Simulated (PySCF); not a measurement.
Structure and vertical S1–T1 gap

Computed, not measured: PySCF, TDA B3LYP/def2-TZVP excited states, vertical, gas phase. Geometry: GFN2-xTB.

Each molecule in one low-energy conformer.

Scalar relativity is left out, which matters for the atoms heavier than Zn.

Problem. How does the vertical S1–T1 gap change along this series?
- C=CC#CC=O (H replaced by vinyl)
- NC#CC=O (H replaced by NH2)
- C#CC#CC=O (H replaced by ethynyl)
- CN(C)C#CC=O (H replaced by N(CH3)2)
- C[Se]C#CC=O (H replaced by SeCH3)

Solution. 
| molecule | S1 (eV) | S1 from | f(S1) | T1 (eV) | T1 from | S1 − T1 (eV) | S0–T1 spin-orbit coupling (cm⁻¹) | S1–T1 spin-orbit coupling (cm⁻¹) |
| --- | --- | --- | --- | --- | --- | --- | --- | --- |
| C=CC#CC=O | 3.53 | HOMO−1→LUMO | 0.000 | 2.93 | HOMO→LUMO | 0.60 | 0.38 | 20.99 |
| NC#CC=O | 4.11 | HOMO−1→LUMO | 0.000 | 3.55 | HOMO−1→LUMO | 0.56 | 55.45 | 0.30 |
| C#CC#CC=O | 3.51 | HOMO−1→LUMO | 0.000 | 2.96 | HOMO−1→LUMO | 0.55 | 53.85 | 0.66 |
| CN(C)C#CC=O | 4.14 | HOMO−1→LUMO | 0.000 | 3.51 | HOMO→LUMO | 0.63 | 0.72 | 28.60 |
| C[Se]C#CC=O | 3.85 | HOMO−1→LUMO | 0.000 | 3.25 | HOMO→LUMO | 0.60 | 3.05 | 54.05 |

The vertical S1–T1 gap is lowest for C#CC#CC=O and highest for CN(C)C#CC=O.

Timing: 5 timed runs behind this (inputs of 8 to 14 atoms) took 9.2 to 42 s of wall time each (median 19 s), on one thread of various Arm Neoverse and Intel Xeon processors. The hosts were shared with other jobs, which can slow a run.
